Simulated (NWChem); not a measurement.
# Ga₂Cl₆; SMILES of its parts [Cl][Ga]([Cl])[Cl].[Cl][Ga]([Cl])[Cl]

```xyz
8

Ga     0.0000     1.6532     0.0000
Ga     0.0000    -1.6532     0.0000
Cl     0.0000     0.0000     1.6791
Cl     1.8903     2.6597     0.0000
Cl    -1.8903     2.6597     0.0000
Cl     0.0000     0.0000    -1.6791
Cl     1.8903    -2.6597     0.0000
Cl    -1.8903    -2.6597     0.0000
```
Atoms are numbered in this order, from 1.

Results from NWChem. Pople sets run with spherical d functions. The geometry was optimised at PBE-D3(BJ)/def2-SVP. No frequency run checked for a minimum. Vzz is the largest principal value of the second derivative of the potential at the nucleus (NWChem prints the opposite sign); η is the asymmetry. Non-relativistic.

**Question.** What does the run give for CAM-B3LYP/6-31G*? Quantities: Vzz Ga2 (a.u.); η Ga2; Vzz Cl6 (a.u.); η Cl6; Vzz Cl8 (a.u.); η Cl8.

**Answer.** 
```yaml
Vzz Ga2 (a.u.): -0.932
"η Ga2": 0.71
Vzz Cl6 (a.u.): -1.577
"η Cl6": 0.38
Vzz Cl8 (a.u.): 2.278
"η Cl8": 0.05
```
